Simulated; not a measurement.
Correlation energies from several functionals, in hartree. Species: No+ [Rn] 5f14 7s1; In2+ [Kr] 4d10 5s1; Ag [Kr] 4d10 5s1; Hs+ [Rn] 5f14 6d5 7s2; He [He]. Method: non-relativistic Kohn-Sham, exchange-only LDA, spin-polarised, spherical densities, point nucleus; computed with a radial shooting solver on a logarithmic mesh with Libxc functionals. Every spin shell is full or empty, so the densities are truly spherical. Functionals are evaluated on that one density, not self-consistently.

functional      No+     In2+       Ag      Hs+         He
PW92        -10.933  -4.5638  -4.4377  -11.616   -0.11055
VWN5        -10.976  -4.5841  -4.4573  -11.661   -0.11092
PZ          -10.946  -4.5613  -4.4352  -11.627   -0.11039
Wigner      -5.4693  -2.5101  -2.4899  -5.7265  -0.095166
PBE         -6.5888  -2.5376  -2.4683  -7.0189  -0.040776
PBEsol      -7.3320  -2.8707  -2.7966  -7.8069  -0.051251
PW91        -7.0456  -2.7435  -2.6664  -7.5046  -0.044591
AM05        -10.358  -4.2525  -4.1290  -11.019  -0.096127
OP (B88)    -5.5444  -2.3496  -2.2922  -5.8497  -0.050542
TPSS        -6.5835  -2.5380  -2.4691  -7.0127  -0.042074
SCAN        -6.6605  -2.5302  -2.4746  -7.0921  -0.037539
r2SCAN      -6.6662  -2.5440  -2.4886  -7.0929  -0.037539
B95         -8.2454  -3.0966  -2.9915  -8.7938  -0.041166
Tao-Mo      -6.4713  -2.4516  -2.3821  -6.8953  -0.028407

Timing: 5 timed runs behind this took 0.05 to 0.32 s of wall time each (median 0.21 s), on one thread (processor not recorded).
